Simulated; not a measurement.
Reaction (cleavage of the Si–Ge bond): `C#[C][GeH2][SiH3]` + `[OH][Ge][Cl]` → `[SiH3][O][Ge][Cl]` + `C#[C][GeH3]`

Gas-phase electronic energies from the program, PBE0-D4/def2-TZVP geometries. CBS: MP2 limit from def2 TZ/QZ plus the TZ coupled-cluster correction, frozen cores. DFT in def2-TZVPP. B3LYP here is the variant with VWN-RPA as its local correlation; programs differ in this. For Ge outer-core shells are correlated without core-valence functions, which leaves a few kJ/mol of doubt a bond. Scalar relativity is left out up to krypton. Each species was taken in one conformer, which may not be the lowest.

```csv
level,ΔE (kJ/mol),difference from CCSD(T)/CBS
PBE0-D4,-62.8,15.1
B3LYP-D4,-78.3,-0.4
ωB97X-V,-76.6,1.3
PBE,-54.0,23.9
PBE0,-61.5,16.4
MP2/def2-TZVPP,-82.9,-5.0
CCSD/def2-TZVPP,-81.3,-3.4
CCSD(T)/def2-TZVPP,-78.8,-0.9
MP2/def2-QZVPP,-83.3,-5.4
MP2/CBS(def2),-82.0,-4.1
CCSD(T)/CBS,-77.9,0
```

Largest T1 diagnostic among the species: 0.014.

From PBE to PBE0 (25 % exact exchange), in def2-TZVPP and without D4, ΔE moves by −7.5 kJ/mol. In def2-TZVPP, CCSD(T) changes the Hartree–Fock value by +22.7 kJ/mol (the triples alone add +2.5 kJ/mol) and MP2 changes it by +18.5 kJ/mol.

CCSD(T)/CBS has its own doubt, a few kJ/mol and more with outer-core shells, so smaller differences from it don't rank the levels.

Wall times of runs on species here (4 to 10 atoms): PBE0-D4/def2-TZVPP single point (4 runs), 1.6 to 4.8 s each on 2 to 4 threads; PBE0-D4/def2-TZVP vibrational analysis (3 runs), 76 s to 2.4 min each on 2 threads. The processor was Arm Neoverse V1 (where recorded). Some hosts were shared with other jobs. The program was a development build.
